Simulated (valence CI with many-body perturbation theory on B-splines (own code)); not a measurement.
**Questions on Pa LII**

Calculated by valence CI with perturbative core correlation (CI+MBPT): four valence electrons over a frozen Dirac-Fock core [Kr], radial functions for each j: 7 s, 7 p, 8 d, 6 f, 4 g, 1 h, with the one-electron correlation potential Σ1, the two-electron term Σ2, the three-electron term Σ3, Breit, model QED; selected CI, second order for the rest, scaled by the run's own slope (own B-spline code, finite nucleus).

The last digits are not significant, and no measured levels were compared; by estimate large intervals hold to a few tenths of a per cent, small ones and those within an open d or f shell to about a per cent. Excitations out of the core, of the other parity, are not computed and may begin above about 180 eV (a cautious bound); beyond it only levels of the ground parity were kept, without lifetimes.

Levels are named by their leading jj configuration (3d3/2^4 stands for four electrons in 3d with j = 3/2), which in mixed levels can hold well under half, so a name can repeat and another be missing.

Rates and lifetimes use the calculated energies. Strong lines usually hold to 10 to 20 %, long lifetimes can be off by a factor of two.

(1) What is the ground level?

(2) How well does LS coupling describe the low levels?

(3) What is the ionisation energy?

Answers

(1) (4d3/2^4) J=0, composition 61 % 4d4 3P + 24 % 4d4 5D + 15 % 4d4 1S.

(2) Among the lowest 20 levels the leading LS term, summed over configurations, holds 49 % on average. For single configurations the figures are 49 % in LS and 99 % in jj coupling. Terms mix most in the J = 2 level at 470490 cm⁻¹, where the leading one holds 26 %.

(3) 2969.4 eV; NIST lists 2968 ± 4 eV (theoretical).

Run time: the run behind this took 68 s on one thread of Intel Xeon at 2.3 GHz. The host was shared, so the time is rough.
